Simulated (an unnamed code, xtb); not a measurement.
## AlH3InNSn: which of two structures lies lower

Structure a: a singlet given by its coordinates. Structure b: a singlet given by its coordinates. Both are isolated molecules in the gas phase, relaxed with B3LYP-D3(BJ)/def2-SVP.

a (Å):

```xyz
7

Al   -2.7870    1.4587    0.6985
In   -0.7263   -0.5086   -1.5747
N    -1.2820    0.5735    0.2819
Sn    0.3721    0.3321    1.4703
H    -3.9616    1.5286   -0.3721
H     1.1254   -0.6499    0.0464
H    -2.9582    2.1678    2.1131
```

Close contacts (Å): Al1–N3 1.79, In2–N3 2.22, In2–Sn4 3.34, N3–Sn4 2.05, Al1–H5 1.59, Al1–H7 1.59, In2–H6 2.47, Sn4–H6 1.89.

b (Å):

```xyz
7

Al    1.2074    0.3380   -0.2118
In   -1.5070    1.1123    1.9379
N    -0.5283    0.9153   -0.1255
Sn   -0.6644   -1.5174    0.0519
H    -0.7820   -1.0027    1.8606
H    -1.0342    1.4833   -0.8098
H     2.4243    1.2633   -0.6654
```

Close contacts (Å): Al1–N3 1.83, Al1–Sn4 2.65, In2–N3 2.29, In2–Sn4 3.34, N3–Sn4 2.44, Al1–H7 1.59, In2–H5 2.24, N3–H6 1.02, Sn4–H5 1.88.

Energies in hartree; the thermal terms are from B3LYP-D3(BJ)/def2-SVP harmonic frequencies (ideal gas, rigid rotor, one conformer each, 298.15 K, 1 atm) and include the zero-point energy:

|  | a | b |
| --- | --- | --- |
| E, CCSD(T)/def2-SVP | −701.053662 | −701.044094 |
| E, MP2/def2-SVP | −700.998877 | −700.985163 |
| E, MP2/def2-TZVPP | −701.641192 | −701.629552 |
| zero-point energy | 0.023453 | 0.027483 |
| H(298 K) − E | 0.031714 | 0.035303 |
| G(298 K) − E | −0.011691 | −0.006412 |

Question: Correct the CCSD(T) difference for the basis set by the MP2 change, then work out ΔE, ΔE₀, ΔH and ΔG for a → b in kcal/mol (1 Eh = 627.51 kcal/mol) and the equilibrium ratio [b]/[a].

Answer: 1. Differences b − a: CCSD(T) +0.009568, MP2 in the small set +0.013714, MP2 in the large set +0.011640 Eh.
2. ΔE = +0.009568 + (+0.011640 − (+0.013714)) = +0.007494 Eh = +4.70 kcal/mol.
3. ΔE₀ = ΔE + ΔZPE = +0.007494 + (+0.004030) Eh = +7.23 kcal/mol.
4. ΔH = ΔE + (+0.003589) Eh = +6.95 kcal/mol.
5. ΔG = ΔE + (+0.005279) Eh = +8.02 kcal/mol, so ΔS = (ΔH − ΔG)/T = −14.9 J/(mol K).
6. kT = 0.9442 mEh, so K = [b]/[a] = exp(−ΔG/kT) = exp(−13.53) ≈ 1.3 × 10^−6.

Structure a is favoured at this temperature. An error of 1 kcal/mol in ΔG would change K by a factor of 5.4. Mirror images and further conformers aren't counted.

Other levels gave ΔE = +3.3 (B3LYP-D3(BJ)/def2-SVP); +10.2 (HF/def2-SVP); +8.6 (MP2/def2-SVP); +6.0 (CCSD(T)/def2-SVP) kcal/mol. The correlated steps freeze 14 core orbitals; the filled d shell of In and Sn is correlated, in a basis made for valence electrons. Atoms past krypton carry core potentials in the def2 sets, without spin–orbit terms. Programs: unnamed code.

The unnamed code was a development build.
